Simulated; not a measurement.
Reaction (ligand exchange at a Ge–C bond): `N[SiH2][CH2][GeH3]` + `NB(O)F` → `NB(F)[O][GeH3]` + `C[SiH2]N`

Computed with an electronic-structure code on PBE0-D4/def2-TZVP structures; ΔE is electronic, products minus reactants. CBS: MP2 limit from def2 TZ/QZ plus the TZ coupled-cluster correction, frozen cores. DFT in def2-TZVPP. For Ge outer-core shells are correlated without core-valence functions, which leaves a few kJ/mol of doubt a bond. Scalar relativity is left out up to krypton. Each species was taken in one conformer, which may not be the lowest.

```csv
level,ΔE (eV)
r2SCAN-D4,-0.48
ωB97X-V,-0.50
ωB97M-V,-0.47
CCSD/def2-TZVPP,-0.48
CCSD(T)/def2-TZVPP,-0.46
HF/def2-QZVPP,-0.69
MP2/CBS(def2),-0.41
CCSD/CBS(def2),-0.44
```

Q: What does CCSD(T)/CBS give? (An estimate is asked.)

A: Computed: -0.42 eV. The listed levels differ from it by -0.06, -0.08, -0.05, -0.06, -0.04, -0.27, 0.01, -0.02 eV.

Largest T1 diagnostic among the species: 0.012.

In def2-TZVPP, CCSD(T) changes the Hartree–Fock value by +0.21 eV (the triples alone add +0.02 eV) and MP2 changes it by +0.23 eV. The D4 term adds +0.05 eV with B3LYP and +0.03 eV with PBE0; it sums over pairs of atoms, weighted by their polarisabilities, and B3LYP, whose exchange is more repulsive, gets the larger term.

B3LYP here is the variant with VWN-RPA as its local correlation; programs differ in this.

CCSD(T)/CBS has its own doubt, a few kJ/mol and more with outer-core shells, so smaller differences from it don't rank the levels.

Wall-clock times of runs on species here (7 to 13 atoms): PBE0-D4/def2-TZVPP single point (4 runs), 1.5 to 3.4 s each; wB97X-V/def2-TZVPP single point (4 runs), 3.5 to 8.5 s each; MP2/def2-QZVPP single point (4 runs), 8.5 to 34 s each; CCSD(T)/def2-TZVPP single point (4 runs), 26 s to 3.9 min each. They ran on 2 to 4 threads of Arm Neoverse V2 or Intel Xeon Platinum 8559C (where recorded). Some hosts were shared, so the times are rough. The program was a development build.
